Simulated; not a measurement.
Ti V, 18 electrons, occupied as [Ar].

Calculated with a radial shooting solver on a logarithmic mesh with Libxc functionals: Dirac Kohn-Sham, LDA (Slater exchange, Perdew-Wang correlation), spin-unpolarised, spherical densities, point nucleus.

Energy parts (eV):
part                      energy
total                 -23084.784
kinetic                23300.855
electron-nucleus      -53998.618
Hartree                 8662.670
exchange-correlation   -1049.690

Orbitals (lengths in bohr, moments of r in powers of bohr; r(90%) holds 90 % of the orbital's charge):
| orbital | occ. | eigenvalue (eV) | r(90%) | <1/r> | <r> | small-component weight |
|---|---|---|---|---|---|---|
| 1s1/2 | 2 | -4909.474 | 0.125 | 21.76 | 0.06973 | 6.18e-03 |
| 2s1/2 | 2 | -591.1195 | 0.506 | 4.546 | 0.3257 | 1.07e-03 |
| 2p1/2 | 2 | -503.3337 | 0.475 | 4.486 | 0.2885 | 1.06e-03 |
| 2p3/2 | 4 | -497.5833 | 0.479 | 4.429 | 0.2912 | 1.05e-03 |
| 3s1/2 | 2 | -113.6194 | 1.45 | 1.447 | 0.9762 | 2.39e-04 |
| 3p1/2 | 2 | -89.9063 | 1.56 | 1.343 | 1.022 | 2.13e-04 |
| 3p3/2 | 4 | -89.1626 | 1.56 | 1.331 | 1.029 | 2.11e-04 |
| 3d3/2 | 0 | -52.5793 | 1.85 | 1.097 | 1.142 | 1.48e-04 |
| 3d5/2 | 0 | -52.5026 | 1.85 | 1.095 | 1.143 | 1.47e-04 |
| 4s1/2 | 0 | -36.9991 | 3.40 | 0.5759 | 2.370 | 6.48e-05 |
| 4p1/2 | 0 | -30.5664 | 3.77 | 0.5222 | 2.609 | 5.62e-05 |
| 4p3/2 | 0 | -30.4190 | 3.79 | 0.5194 | 2.621 | 5.59e-05 |
| 4f5/2 | 0 | -15.2086 | 5.57 | 0.3102 | 3.732 | 2.07e-05 |
| 4f7/2 | 0 | -15.2078 | 5.57 | 0.3102 | 3.732 | 2.07e-05 |

The highest occupied level is 3p3/2 at -89.163 eV. The density falls to 0.001 e/bohr^3 at r = 2.52 bohr.

Cost: the run behind this needed 0.09 s of wall time on one thread (processor not recorded).
